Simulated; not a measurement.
A set of 12 reactions (group exchange), with CCSD(T)/CBS values in kJ/mol:

```
                                                                          reaction      ΔE
             `B[Si](C)(O)F` + `[OH][GaH][F]` → `[BH2][Ga]([OH])[F]` + `C[SiH](O)F`   -35.4
     `CNC(=N)[SiH3]` + `C[O][Ga]([OH])[F]` → `[OH][Ga]([F])[O][SiH3]` + `CNC(C)=N`  -193.5
                           `C[SiH2][CH2][SbH2]` + `CCl` → `[SbH3]` + `C[SiH2]CCCl`    25.5
                             `C/C=C/C(=O)OCC` + `CCCCl` → `CCOC(=O)CCCCl` + `C=CC`     7.0
                                            `BrCCCCBr` + `CCC` → `CCCCCCCBr` + HBr    -5.4
                           `C#C[SiH](N)[GaH2]` + `BF` → `N[SiH]([GaH2])BF` + `C#C`    66.7
                       `C=C(F)[CH2][InH2]` + `B1CO1` → `[InH2][B]1CO1` + `C=C(C)F`   -18.9
                              `CO[SiH2]CO` + `C[SiH3]` → `CO[SiH2]C[SiH3]` + CH₃OH   -25.2
                       `F/C=N\C[SeH]` + `O[SiH2]PO` → `OP[SiH2][SeH]` + `OC/N=C\F`    50.6
                                 `B[Si](C)(O)F` + SiH₄ → `B[Si](O)(F)[SiH3]` + CH₄    12.9
                   `[SiH3][CH2][InH][SiH3]` + CH₄ → `[CH3][InH][CH2][SiH3]` + SiH₄    53.8
`CNC(=N)[SiH3]` + `[CH3][Al]([OH])[SiH3]` → `[CH3][Al]([SiH3])[SiH3]` + `CNC(=N)O`   153.0
```

Computed with an electronic-structure code on PBE0-D4/def2-TZVP structures; ΔE is electronic, products minus reactants. CBS: MP2 limit from def2 TZ/QZ plus the TZ coupled-cluster correction, frozen cores. This one scheme is used for every species. Double bonds are as drawn, so ΔE can hold a change between cis and trans. DFT in def2-TZVPP. B3LYP here is the variant with VWN-RPA as its local correlation; programs differ in this. Elements past krypton have def2 core potentials. For Br, Ga, In, Sb, Se outer-core shells are correlated without core-valence functions, which leaves a few kJ/mol of doubt a bond. Scalar relativity is left out up to krypton. One conformer a species, not always the lowest.

(1) Give the mean, mean absolute and largest difference (level minus CCSD(T)/CBS, kJ/mol) for: B3LYP-D4, ωB97X-V, ωB97M-V, B2PLYP, r2SCAN, PBE0, HF/def2-TZVPP, MP2/def2-TZVPP, SCS-MP2/def2-TZVPP, CCSD(T)/def2-TZVPP, MP2/def2-QZVPP, SCS-MP2/def2-QZVPP, MP2/CBS(def2), CCSD/CBS(def2). (An estimate is asked.)

The largest T1 diagnostic in the set is 0.016, for `B1CO1` (customary mark 0.02).

CCSD(T)/CBS is a level of theory with its own doubt, and the functionals carry their triple-zeta basis error, so these figures describe this set and don't rank the functionals.

Results:

(1) The calculation gave: 
```
             level  mean  mean absolute  largest
          B3LYP-D4   0.8            4.3      8.7
           ωB97X-V  -2.1            4.3    -15.2
           ωB97M-V  -0.6            2.7     -8.7
            B2PLYP   1.2            2.8      7.5
            r2SCAN  -0.9            6.5    -13.0
              PBE0  -3.5            9.9    -28.2
     HF/def2-TZVPP  -2.7            9.3    -21.6
    MP2/def2-TZVPP   2.2            4.5     12.0
SCS-MP2/def2-TZVPP   1.9            4.5     12.0
CCSD(T)/def2-TZVPP  -0.9            2.3     -6.0
    MP2/def2-QZVPP   2.8            5.2     12.5
SCS-MP2/def2-QZVPP   2.5            4.8     11.3
     MP2/CBS(def2)   3.0            5.5     14.1
    CCSD/CBS(def2)  -0.8            1.2     -4.9
```

Wall-clock times of runs on species here (2 to 23 atoms): PBE0-D4/def2-TZVPP single point (44 runs), 0.25 to 11 s each on 2 to 4 threads, plus one NVIDIA H100 GPU for 6 of the runs; B97M-V/def2-TZVPP single point (37 runs), 0.85 to 75 s each on 2 to 4 threads, plus one NVIDIA H100 GPU for 4 of the runs; wB97M-V/def2-TZVPP single point (44 runs), 0.9 to 21 s each on 2 to 4 threads, plus one NVIDIA H100 GPU for 6 of the runs; CCSD(T)/def2-QZVPP single point (8 runs), 4.8 to 87 s each on 2 threads; PBE0-D4/def2-TZVP relaxation (44 runs), 0.85 s to 3.2 min each on 2 to 4 threads, plus one NVIDIA H100 GPU for 6 of the runs; PBE0-D4/def2-TZVP vibrational analysis (35 runs), 1.7 s to 3.3 min each on 2 to 4 threads, plus one NVIDIA H100 GPU for 2 of the runs. They ran on various AMD EPYC, Arm Neoverse and Intel Xeon processors (where recorded). Some hosts and some GPUs were shared, so the times are rough. The program was a development build.
